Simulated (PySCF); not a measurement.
# A survey of $^{29}$Si NMR shifts

PySCF calculation with GFN2-xTB structure and NMR shieldings at PBE0/pcSseg-1/GIAO; single conformer, no solvent model, one averaged value for each set of equivalent atoms, relativity neglected.

Shieldings were converted by a linear fit to measured shifts: $^{29}$Si (scatter 8.9 ppm rms, 25.8 ppm with the 6 outliers that the fit left out vs TMS, solution or neat liquid). A few per cent of atoms miss by over 2 rms, more outside the fitted compound classes.

Question: Give the $^{29}$Si shifts of `C/C(=C/CO)O[SiH2]CF`, `[SiH3]C[SiH2]C[SiH2]C[SiH3]`, `C#C[SiH2]C[SiH2]F`, `CC(C)(CC#N)[SiH2]P`, `C[SiH2][C@H]([SiH3])[SiH2]C[SiH3]`, `C[Si@@H]([SiH3])[SiH2]CC[SiH3]`.

Answer: 
```csv
compound,environment,δ (ppm)
C/C(=C/CO)O[SiH2]CF,"silicon bonded to C, O, 2 H",-36.0
[SiH3:1][CH2:2][SiH2:3][CH2:4][SiH2:5][CH2:6][SiH3:7],"Si3/5: silicon bonded to 2 C, 2 H (×2)",-41.3
[SiH3:1][CH2:2][SiH2:3][CH2:4][SiH2:5][CH2:6][SiH3:7],"Si1/7: silicon bonded to C, 3 H (×2)",-68.9
[CH:1]#[C:2][SiH2:3][CH2:4][SiH2:5][F:6],"Si5: silicon bonded to C, F, 2 H",-1.5
[CH:1]#[C:2][SiH2:3][CH2:4][SiH2:5][F:6],"Si3: silicon bonded to 2 C, 2 H",-64.7
CC(C)(CC#N)[SiH2]P,"silicon bonded to C, P, 2 H",-32.5
[CH3:1][SiH2:2][C@H:3]([SiH3:4])[SiH2:5][CH2:6][SiH3:7],"Si5: silicon bonded to 2 C, 2 H",-39.5
[CH3:1][SiH2:2][C@H:3]([SiH3:4])[SiH2:5][CH2:6][SiH3:7],"Si2: silicon bonded to 2 C, 2 H",-42.6
[CH3:1][SiH2:2][C@H:3]([SiH3:4])[SiH2:5][CH2:6][SiH3:7],"Si4: silicon bonded to C, 3 H",-65.9
[CH3:1][SiH2:2][C@H:3]([SiH3:4])[SiH2:5][CH2:6][SiH3:7],"Si7: silicon bonded to C, 3 H",-69.7
[CH3:1][Si@@H:2]([SiH3:3])[SiH2:4][CH2:5][CH2:6][SiH3:7],"Si4: silicon bonded to C, Si, 2 H",-55.8
[CH3:1][Si@@H:2]([SiH3:3])[SiH2:4][CH2:5][CH2:6][SiH3:7],"Si7: silicon bonded to C, 3 H",-62.3
[CH3:1][Si@@H:2]([SiH3:3])[SiH2:4][CH2:5][CH2:6][SiH3:7],"Si2: silicon bonded to C, 2 Si, H",-79.2
[CH3:1][Si@@H:2]([SiH3:3])[SiH2:4][CH2:5][CH2:6][SiH3:7],"Si3: silicon bonded to Si, 3 H",-101.3
```

Timing: 6 timed runs behind this (PBE0/pcSseg-1 NMR shielding; inputs of 13 to 23 atoms) took 36 s to 1.9 min of wall time each (median 78 s), on one thread of Arm Neoverse N1 or Arm Neoverse V2. The hosts were shared with other jobs, which can slow a run.
